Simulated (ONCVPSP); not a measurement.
## LDA (Perdew-Wang 92) ONCV dataset for holmium (Ho), scalar-relativistic all-electron reference.

```json
{
 "Element": "Ho",
 "Generator": "ONCVPSP 4.0.1",
 "Type": "optimised norm-conserving Vanderbilt (ONCV)",
 "Functional": "LDA (Perdew-Wang 92)",
 "Relativity": "scalar-relativistic",
 "Frozen core": "[Kr] 4d10",
 "Valence charge": "21",
 "Reference configuration": "4f11 5s2 5p6 6s2",
 "Partial waves": "5s+6s: rc 2.40 bohr, ncon 3, nbas 7, qcut 5.5 1/bohr, 2 projectors; 5p: rc 2.40 bohr, ncon 4, nbas 8, qcut 4.6 1/bohr, 2 projectors, debl 1.2 Ha; d scattering state at 0.17 Ha: rc 2.20 bohr, ncon 5, nbas 10, qcut 4.8 1/bohr, 2 projectors, debl 3.8 Ha; 4f: rc 1.20 bohr, ncon 5, nbas 9, qcut 15 1/bohr, 2 projectors, debl 2.7 Ha",
 "Local potential": "polynomial inside 1.10 bohr (lpopt 1, dvloc0 4 Ha)",
 "Core correction": "Teter function, fcfact 3, rcfact 1.45"
}
```

In the d channel the program set the typed energies aside and used 0.050, 3.850 Ha.

All-electron outer shells of the reference configuration (LDA (PZ), scalar-relativistic, ld1.x):

```csv
shell,level (eV),outermost node (bohr),outermost maximum (bohr)
5s,-50.52,0.61,1.13
5p,-26.00,0.66,1.29
6s,-3.95,1.54,3.35
4f,-3.36,–,0.52
```

Q: Does the generator finish with these settings?

A: Yes, a potential is produced and its reference levels are reproduced.

Q: Estimate the cutoffs (Ha) at which the residual kinetic energy of the hardest occupied pseudo-wave falls to 1 and 0.1 mHa per electron.

A: 100 Ha and 112 Ha.

Q: What does a ghost test show?

A: No bound ghost flagged; GHOST(+) flagged for s at 65.5 eV.

Q: Which valence shell sets the plane-wave cutoff?

A: 4f: 100 Ha for 1 mHa per electron, against 8 Ha for 5p.

Tests left out (the all-electron energies of this program are off by 10 to 40 meV for near-neutral 4f atoms).

Timing: the ONCVPSP run behind this took 5 s (wall time) on one thread (processor not recorded).
